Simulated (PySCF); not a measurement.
This PySCF input asks for the NMR shieldings of SMILES C#C[Si@H]1C=C([O][GeH3])[SiH2]O1, C$_{4}$H$_{8}$GeO$_{2}$Si$_{2}$; the geometry comes from GFN2-xTB.

```python
import basis_set_exchange as bse
import numpy as np
from pyscf import gto, dft
from pyscf.prop import nmr

atoms = """
C     3.573887    2.011276   -0.248677
C     2.830943    1.150021    0.140409
Si    1.683441   -0.159053    0.770558
C    -0.120279    0.246052    0.476323
C    -0.706180   -0.587980   -0.391771
O    -2.000701   -0.538093   -0.788807
Ge   -3.240348    0.595987   -0.261728
Si    0.456330   -1.927387   -1.077826
O     1.777883   -1.469689   -0.235503
H     4.227142    2.759482   -0.597401
H     2.060837   -0.638367    2.097097
H    -0.680563    1.056431    0.933349
H    -2.860047    1.999090   -0.639235
H    -4.396464    0.082709   -1.047188
H    -3.450082    0.484256    1.222199
H     0.102245   -3.276468   -0.652438
H     0.734956   -1.776237   -2.500928
"""
names = dict.fromkeys(["C", "Si", "O", "Ge", "H"], "pcSseg-1")
basis = {el: gto.basis.parse(bse.get_basis(n, elements=[el], fmt="nwchem")) for el, n in names.items()}
mol = gto.M(atom=atoms, basis=basis, charge=0, verbose=0)
mf = dft.RKS(mol, xc="PBE0")
mf.grids.level = 2
mf.grids.alignment = dft.numint.BLKSIZE   # the property module wants whole blocks of grid points
mf.conv_tol = 1e-9
mf.kernel()

calc = nmr.RKS(mf)   # GIAO
C = mf.mo_coeff
Co = C[:, mf.mo_occ > 0]
resp = mf.gen_response(singlet=True, hermi=2)
def vind(x):   # induced exchange potential for any number of trial vectors
    d = np.einsum("pi,xij,qj->xpq", C, 2 * x.reshape(-1, C.shape[1], Co.shape[1]), Co, optimize=True)
    return np.einsum("xpq,pi,qj->xij", resp(d - d.transpose(0, 2, 1)), C, Co, optimize=True).ravel()
mo1, _ = nmr.rhf.solve_mo1(calc, with_cphf=vind)
sigma = calc.kernel(mo1)
for i, s in enumerate(sigma):   # ppm
    w = np.linalg.eigvalsh((s + s.T) / 2)
    print("%2d %-2s iso %8.1f  s11 %8.1f  s22 %8.1f  s33 %8.1f" % (i, mol.atom_pure_symbol(i), w.mean(), *w))
```

Question: What are the results?

Answer: 
```
 0 C  iso     85.2  s11      4.0  s22      6.5  s33    245.0
 1 C  iso     96.4  s11     -1.6  s22      0.8  s33    290.0
 2 Si iso    375.0  s11    327.4  s22    374.1  s33    423.5
 3 C  iso     74.2  s11    -20.2  s22     86.1  s33    156.8
 4 C  iso     -3.1  s11   -112.3  s22     12.2  s33     90.7
 5 O  iso    208.0  s11     77.5  s22    206.5  s33    339.9
 6 Ge iso   1433.4  s11   1321.8  s22   1345.5  s33   1632.8
 7 Si iso    377.1  s11    336.5  s22    354.7  s33    440.0
 8 O  iso    304.7  s11    255.7  s22    314.3  s33    344.2
 9 H  iso     29.7  s11     24.7  s22     24.9  s33     39.6
10 H  iso     26.2  s11     22.8  s22     24.0  s33     31.9
11 H  iso     26.5  s11     24.3  s22     25.2  s33     30.0
12 H  iso     26.7  s11     20.2  s22     22.6  s33     37.2
13 H  iso     27.0  s11     19.9  s22     22.7  s33     38.4
14 H  iso     26.7  s11     20.4  s22     22.5  s33     37.2
15 H  iso     26.6  s11     23.1  s22     24.7  s33     32.1
16 H  iso     26.6  s11     23.2  s22     24.7  s33     31.8
```

These numbers come from an equivalent density-fitted implementation of the same equations, which agrees with the script to about 0.01 ppm for H and up to a few tenths of a ppm for heavy atoms, so last digits may differ.

Relativistic effects, spin–orbit coupling among them, are left out; they matter for Ge and for the light atoms bonded to it.

Size and cost of the density-fitted run: 231 basis functions, 56 s wall time on 1 thread of an Arm Neoverse V2, shared host; peak memory 1.1 GiB.
